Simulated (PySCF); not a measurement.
## Rn⁺: ionisation energy

Rn⁺ [Xe] 4f14 5d10 6s2 6p5 (2P) → Rn²⁺ [Xe] 4f14 5d10 6s2 6p4 (3P), as a difference of total energies. Calculation: PySCF 2.14, in ANO-RCC-VTZP (8s7p5d3f2g, 93 functions); the spin-free X2C one-electron Hamiltonian (Gaussian nucleus). Correlated levels: valence and next inner shell: [Kr] 4d10 4f14 frozen. The calculations carry no spin-orbit coupling.

```json
{"method": "UHF", "ionisation energy (eV)": "18.857"}
{"method": "MP2 (valence and next inner shell)", "ionisation energy (eV)": "19.864"}
{"method": "SCS-MP2 (valence and next inner shell)", "ionisation energy (eV)": "19.803"}
{"method": "CCSD (valence and next inner shell)", "ionisation energy (eV)": "19.799"}
{"method": "CCSD(T) (valence and next inner shell)", "ionisation energy (eV)": "19.848"}
```

How much does correlation contribute at CCSD(T) (valence and next inner shell)?

19.848 − (18.857) = 0.991 eV, measured against UHF.

Spin-orbit coupling is strong in these open shells (close to jj coupling). The scalar numbers leave it out and a first-order estimate fails, so it can dominate the gap to the real levels.

Errors of the correlated levels include the incompleteness of this basis and the frozen core.

For comparison: 18.99 ± 0.06 eV (theoretical estimate listed by NIST; NIST Atomic Spectra Database, ionization energies).
